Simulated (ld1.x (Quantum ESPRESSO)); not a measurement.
# Fr (Z = 87): TM pseudisation with PBE, scalar-relativistic reference atom.

ld1.x (Quantum ESPRESSO) 7.5 was run on this input:

```
&input
   title='Fr', zed=87., rel=1, dft='PBE', iswitch=3,
   config='[Rn] 6d-2 7s1 7p0',
   nld=3, rlderiv=4.20, eminld=-2.0, emaxld=5.0, deld=0.02
 /
 &inputp
   pseudotype=2, tm=.true., lloc=0,
   nlcc=.false.,
   file_pseudopw='Fr.UPF', file_wfcaegen='ae.wfc', file_wfcncgen='nc.wfc', file_beta='beta', file_chi='chi'
 /
3
7P  2  1   0.00   0.00  3.85  3.85  0.0
6D  3  2  -2.00  -0.10  3.35  3.35  0.0
7S  1  0   1.00   0.00  3.75  3.75  0.0
 &test
   configts(1)='7s1 7p0'
 /
```

Command:

```bash
ld1.x < Fr.in > Fr.out
```

The program printed (shortened: banner, matrices, multipoles, cross overlaps and the repeated all-electron block are left out):

```
Program LD1 v.7.5
     --------------------------- All-electron run ----------------------------

     Fr
     scalar relativistic calculation

     atomic number is 87.00
     dft =PBE   lsd =0 sic =0 latt =0  beta=0.20 tr2=1.0E-14
     Exchange-correlation= PBE
                           (   1   4   3   4   0   0   0)
     mesh =1287 r(mesh) = 100.39294 a.u. xmin = -7.00 dx = 0.01250
     1 Ry =  13.60569312 eV, c = 137.03599908

     n l     nl                  e(Ry)          e(Ha)          e(eV)
     1 0     1S 1( 2.00)     -7454.2557     -3727.1278   -101420.3152
     2 0     2S 1( 2.00)     -1363.6448      -681.8224    -18553.3321
     2 1     2P 1( 6.00)     -1152.1225      -576.0612    -15675.4247
     3 0     3S 1( 2.00)      -336.3703      -168.1851     -4576.5508
     3 1     3P 1( 6.00)      -276.7859      -138.3930     -3765.8646
     4 0     4S 1( 2.00)       -81.3830       -40.6915     -1107.2723
     4 1     4P 1( 6.00)       -61.8903       -30.9452      -842.0611
     3 2     3D 1(10.00)      -220.7715      -110.3858     -3003.7498
     5 0     5S 1( 2.00)       -16.3009        -8.1504      -221.7846
     5 1     5P 1( 6.00)       -10.5502        -5.2751      -143.5433
     4 2     4D 1(10.00)       -40.8189       -20.4095      -555.3701
     6 0     6S 1( 2.00)        -2.0914        -1.0457       -28.4553
     5 2     5D 1(10.00)        -4.2350        -2.1175       -57.6198
     4 3     4F 1(14.00)       -17.9464        -8.9732      -244.1736
     6 1     6P 1( 6.00)        -0.8972        -0.4486       -12.2075
     7 0     7S 1( 1.00)        -0.1594        -0.0797        -2.1693
     7 1     7P 1( 0.00)        -0.0445        -0.0223        -0.6055

     final scf error:  1.7E-15 reached in  26 iterations

     Etot =  -48517.208602 Ry,  -24258.604301 Ha, -660110.251428 eV

     Ekin =   55907.774861 Ry,   27953.887430 Ha,  760664.027947 eV
     Encl = -121919.753412 Ry,  -60959.876706 Ha,-1658802.750553 eV
     Eh   =   18350.519882 Ry,    9175.259941 Ha,  249671.542162 eV
     Exc  =    -855.749933 Ry,    -427.874967 Ha,  -11643.070984 eV

     normalization and overlap integrals

     s(1S/1S) =  1.000000  <r> =   0.0148  <r2> =    0.0003  r(max) =   0.0090
     s(2S/2S) =  1.000000  <r> =   0.0622  <r2> =    0.0046  r(max) =   0.0528
     s(2P/2P) =  1.000000  <r> =   0.0572  <r2> =    0.0040  r(max) =   0.0443
     s(3S/3S) =  1.000000  <r> =   0.1604  <r2> =    0.0295  r(max) =   0.1491
     s(3P/3P) =  1.000000  <r> =   0.1635  <r2> =    0.0310  r(max) =   0.1491
     s(4S/4S) =  1.000000  <r> =   0.3501  <r2> =    0.1382  r(max) =   0.3317
     s(4P/4P) =  1.000000  <r> =   0.3751  <r2> =    0.1597  r(max) =   0.3531
     s(3D/3D) =  1.000000  <r> =   0.1484  <r2> =    0.0258  r(max) =   0.1220
     s(5S/5S) =  1.000000  <r> =   0.7497  <r2> =    0.6284  r(max) =   0.7023
     s(5P/5P) =  1.000000  <r> =   0.8475  <r2> =    0.8070  r(max) =   0.7859
     s(4D/4D) =  1.000000  <r> =   0.3914  <r2> =    0.1764  r(max) =   0.3576
     s(6S/6S) =  1.000000  <r> =   1.7622  <r2> =    3.4830  r(max) =   1.5826
     s(5D/5D) =  1.000000  <r> =   1.0341  <r2> =    1.2213  r(max) =   0.9018
     s(4F/4F) =  1.000000  <r> =   0.3972  <r2> =    0.1863  r(max) =   0.3156
     s(6P/6P) =  1.000000  <r> =   2.2592  <r2> =    5.7989  r(max) =   1.9330
     s(7S/7S) =  1.000000  <r> =   5.5138  <r2> =   34.7146  r(max) =   4.5795
     s(7P/7P) =  1.000000  <r> =   8.5605  <r2> =   84.0923  r(max) =   7.0048

     ------------------------ End of All-electron run ------------------------

     --------------------- Generating NC pseudopotential ---------------------

      Generating local pot.: lloc=0, matching radius rcloc =   3.7500

      Wfc   7P  rcut= 3.893  Using Troullier-Martins method

      Wfc   6D  rcut= 3.350  Using Troullier-Martins method

     ------------------- End of pseudopotential generation -------------------

     Computing logarithmic derivative in   4.22222
     Computing logarithmic derivative in   4.22222
     Computing the partial wave expansion
       no projector for channel:   0
     R is outside the sphere for l=    1 j= 0.00
     R is outside the sphere for l=    2 j= 0.00

     ---------------------- Testing the pseudopotential ----------------------

     Fr
     scalar relativistic calculation

     atomic number is 87.00   valence charge is  1.00
     dft =PBE   lsd =0 sic =0 latt =0  beta=0.20 tr2=1.0E-14
     mesh =1287 r(mesh) = 100.39294 xmin = -7.00 dx = 0.01250

     n l     nl             e AE (Ry)        e PS (Ry)    De AE-PS (Ry)
     1 0     7S   1( 1.00)       -0.15944       -0.15944        0.00000
     2 1     7P   1( 0.00)       -0.04450       -0.04450       -0.00000

     eps = 7.1E-15  iter = 11

     Etot =  -48517.208602 Ry,  -24258.604301 Ha, -660110.251428 eV
     Etotps =    -0.276746 Ry,      -0.138373 Ha,      -3.765323 eV

     Ekin =       0.088991 Ry,       0.044496 Ha,       1.210785 eV
     Encl =      -0.370319 Ry,      -0.185160 Ha,      -5.038453 eV
     Ehrt =       0.163497 Ry,       0.081748 Ha,       2.224489 eV
     Ecxc =      -0.158915 Ry,      -0.079457 Ha,      -2.162143 eV

     ---------------------- End of pseudopotential test ----------------------
```

Note: ghost state, extra bound levels that the all-electron valence spectrum of the same l lacks: p at -22.2 eV. A true bound ghost makes a file unfit for plane-wave use.

Generation and configuration tests took about 1 s on one core of a shared server CPU.
